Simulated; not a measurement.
Reactions of FGeH₅O₂Si (`O[SiH](F)[O][GeH3]`).

Program: an electronic-structure code. Geometries: PBE0-D4/def2-TZVP. ΔE: electronic, gas phase. CCSD(T)/CBS adds triple-zeta CCSD(T) − MP2 to the extrapolated MP2 energy (def2 sets, frozen cores). This one scheme is used for every species. DFT in def2-TZVPP. B3LYP here is the variant with VWN-RPA as its local correlation; programs differ in this. Open shells (•) are unrestricted, without spin–orbit coupling. For Ge, Se outer-core shells are correlated without core-valence functions, which leaves a few kJ/mol of doubt a bond. Scalar relativity is left out up to krypton. Each species was taken in one conformer, which may not be the lowest.

```
                                                                     reaction  r2SCAN-D4 (kcal/mol)  ωB97X-V (kcal/mol)  B3LYP-D4 (kcal/mol)  ωB97M-V (kcal/mol)  CCSD(T)/CBS(def2) (kcal/mol)
       `O[SiH](F)[O][GeH3]` + `[SH][GeH3]` → `[GeH3][S][GeH3]` + `O[SiH](O)F`                  -3.2                -1.7                 -2.0                -2.5                          -3.1
                `O[SiH](F)[O][GeH3]` + `NC=O` → `N[SiH](O)F` + `O=C[O][GeH3]`                  13.7                13.3                 14.5                13.1                          13.3
                   `O[SiH](F)[O][GeH3]` + `BO` → `BO[SiH](O)F` + `[OH][GeH3]`                   7.9                 8.1                  8.2                 8.2                           8.0
                               `O[SiH](F)[O][GeH3]` → `O[SiH](O)F` + `[GeH2]`                  52.6                51.7                 46.6                47.7                          49.8
                        `O[SiH](F)[O][GeH3]` + H₂ → `O[SiH2]F` + `[OH][GeH3]`                  30.2                28.8                 29.6                29.5                          29.8
                 `O[SiH](F)[O][GeH3]` + CH₃NH₂ → `C[NH][GeH3]` + `O[SiH](O)F`                   9.9                10.4                 10.6                10.1                           9.6
                             `O[SiH](F)[O][GeH3]` → `[O][GeH3]`• + `O[SiH]F`•                 135.5               141.4                136.5               143.4                         146.1
                `O[SiH](F)[O][GeH3]` + H₂Se → `O[SiH](F)[SeH]` + `[OH][GeH3]`                  16.9                17.9                 18.2                17.9                          17.8
       `O[SiH](F)[O][GeH3]` + `CC1CC1=N` → `N=C1C[CH]1[GeH3]` + `CO[SiH](O)F`                  25.5                25.8                 25.3                25.8                          25.6
`O[SiH](F)[O][GeH3]` + `N[SiH](Cl)Cl` → `F[SiH2][O][GeH3]` + `N[Si](O)(Cl)Cl`                   3.1                 2.9                  3.0                 3.0                           3.1
```

Largest T1 diagnostic: 0.016, for `NC=O`.

Wall-clock times of runs on species here (2 to 12 atoms): PBE0-D4/def2-TZVPP single point (25 runs), 0.05 to 6 s each on 2 to 4 threads; r2SCAN-D4/def2-TZVPP single point (25 runs), 0.2 to 26 s each on 2 to 4 threads; B97M-V/def2-TZVPP single point (22 runs), 0.15 to 20 s each on 2 to 4 threads; wB97M-V/def2-TZVPP single point (25 runs), 0.15 to 32 s each on 2 to 4 threads; CCSD(T)/def2-TZVPP single point (25 runs), 0.1 s to 3.7 min each on 2 to 4 threads, plus one NVIDIA H100 GPU for 4 of the runs; PBE0-D4/def2-TZVP vibrational analysis (22 runs), 0.15 s to 2.8 min each on 2 to 4 threads. They ran on various AMD EPYC, Arm Neoverse and Intel Xeon processors (where recorded). Some hosts and some GPUs were shared with other jobs. The program was a development build.
